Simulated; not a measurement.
Molecule: H₂F₂, net charge 0, singlet state. SMILES: F.F
Structure (B3LYP-D3(BJ)/def2-TZVP minimum search):
```xyz
4

F      0.0522    -0.1126    -1.4136
H     -0.0002    -0.2197    -0.4895
F     -0.0549     0.0342     1.2965
H      0.0239     0.9251     1.5435
```
Charge 0, spin multiplicity 1.

Wanted: vertical ionisation energy (to the doublet state of charge +1; each state is the SCF solution reached for its spin), in eV. Correlated levels leave the core frozen unless marked. Open shells are spin-unrestricted. No spin-orbit coupling. Non-relativistic. Basis-set limits of correlation are two-point, X^-3; Hartree-Fock from the larger set.

```
level               program  vertical ionisation energy (eV)
------------------  -------  -------------------------------
HF/def2-QZVPPD      unnamed                            13.51
PBE/def2-TZVPD      unnamed                            14.31
BHLYP/def2-TZVPD    unnamed                            15.04
wB97M-V/def2-TZVPD  unnamed                            15.18
MP2/def2-TZVPPD     unnamed                            15.51
MP2/def2-QZVPPD     unnamed                            15.60
RI-MP2/def2-TZVPPD  unnamed                            15.51
```

**Question.** Estimate the value at CCSD(T)/CBS(def2-TZVPPD,def2-QZVPPD) as computed with an electronic-structure code.

**Answer.** 15.45 eV, so RI-MP2/def2-TZVPPD differs from it by 0.06 eV.
